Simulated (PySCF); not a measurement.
Finite-field polarisability of Pb⁺ (lead, charge +1)

[Xe] 4f14 5d10 6s2 6p1, 2P determinant. Computed with PySCF 2.14 in aug-cc-pwCVTZ-DK3, with scalar relativity by spin-free X2C-1e. Frozen: [Xe] 4f14 5d10. Energy changes in a uniform field (μhartree):

| axis | F (au) | HF | MP2 | CCSD | CCSD(T) |
| --- | --- | --- | --- | --- | --- |
| x | 0.0028 | -100.465 | -99.759 | -99.489 | -99.527 |
| x | 0.0056 | -401.989 | -399.168 | -398.091 | -398.244 |
| y | 0.0024 | -99.640 | -99.015 | -99.038 | -99.074 |
| y | 0.0048 | -399.020 | -396.507 | -396.589 | -396.736 |

By symmetry the remaining axis equals x.

**Question.** Derive α along x at CCSD(T) from the two fields.

**Answer.** With ΔE = −αF²/2 − γF⁴/24, α = −(16 ΔE(F) − ΔE(2F))/(6F²) = 25.39 bohr³.

**Question.** And the mean polarisability at each level?

**Answer.** The components xx, yy, zz at CCSD(T) are 25.39, 34.39, 25.39, the third axis being equal by symmetry to one of the two computed. Means: HF 28.61, MP2 28.42, CCSD 28.38, CCSD(T) 28.39 bohr³.

Spin-orbit coupling, absent here, splits the open shell strongly.
